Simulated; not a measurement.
Input (wB97X-V/def2-TZVP):

Input:
```yaml
crystal:
  periodic: [false, false, false]
  atoms:
    - {symbol: C, position_ang: [0.00444035, -0.01369454, -0.61558859]}
    - {symbol: Cl, position_ang: [1.50876048, 0.02454684, 0.11902958]}
    - {symbol: Cl, position_ang: [-1.51032767, -0.01971347, 0.09823698]}
basis:
  gaussian:
    orbitals: def2-TZVP
hamiltonian:
  xc: {name: wB97X-V}
magnetization: {spin_polarized: true, initial_magnetization: 2}
relax: {f_tol: 0.003, max_steps: 100}
```

End of the output:

```
reference -26075.51681758 eV, -958.2575684259 hartree; 21, 19 occupied and 84, 86 virtual orbitals, 706 factors
relax step   5: F+E_penalty+E_count = -26075.51681839 eV  Δ(F+E_penalty+E_count) = -4.365e-6 eV  max|allowed force component| = 5.518e-5 eV/Å  Δτ_max = 0.0007 Å  (26 SCF iters, accepted)
integrals: 0.04 GiB planned
706 factors; their error is unknown
integrals: 0.08 GiB planned
127 factors; integrals over basis functions are off by at most 1.1e-5 eV
mean field: 0.55 GiB planned
mean field -26075.51681839 eV, -958.2575684559 hartree, gradient 3.6e-5 eV, S^2 2.009087; 1 other end points of the search recorded, 0 dependent functions left out
the calculation of the forces begins
reference -26075.51681758 eV, -958.2575684259 hartree; 21, 19 occupied and 84, 86 virtual orbitals, 706 factors
Total energy: -26075.51681758 eV, -958.2575684259 hartree
Atom 0 at     0.004437    -0.013686    -0.615186 Å, force    -0.000000     0.000000     0.000012 eV/Å
Atom 1 at     1.498743     0.024395     0.118759 Å, force     0.000055     0.000001    -0.000006 eV/Å
Atom 2 at    -1.500307    -0.019571     0.098105 Å, force    -0.000055    -0.000001    -0.000006 eV/Å
Dipole moment:    -0.000551     0.001700     0.076402 e Å
```

This is an excited triplet: at this geometry the singlet lies 0.44 eV lower at RI-MP2/CBS(aug-cc-pV(T+d)Z,aug-cc-pV(Q+d)Z)+[CCSD(T)-MP2]/aug-cc-pV(T+d)Z.
